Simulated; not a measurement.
The gradient vanishes at this geometry of PH4.

```xyz
5

P      0.0000     0.0000     0.0000
H      1.4406     0.0000     0.0000
H      0.0000     1.4406     0.0000
H     -1.4406     0.0000     0.0000
H      0.0000    -1.4406     0.0000
```
Charge 0, spin multiplicity 2.

### Question
Minimum or saddle, according to frozen-core MP2/def2-TZVP, unrestricted?

### Answer
First-order saddle, 1692i cm⁻¹. Harmonic wavenumbers (cm⁻¹): 1692i, 463, 1374, 1374, 1687, 2085, 2232, 2232, 2322. The lowest imaginary mode moves mainly H2, H3, H4, H5. Stepping along it and relaxing lowers the energy by 21.9 kcal/mol: the bonds are kept, in a shape that is four-coordinate with largest angles of 144° and 144° (that point against this one: sorted bond angles differing by up to 36°), and the point group is then D2d (first-order saddle, 1054i cm⁻¹). Further pushes lead 13.1 kcal/mol lower still, to a minimum (same bonds, four-coordinate with largest angles of 170° and 100°; C2v). At the final point <S²> of the reference = 0.78.
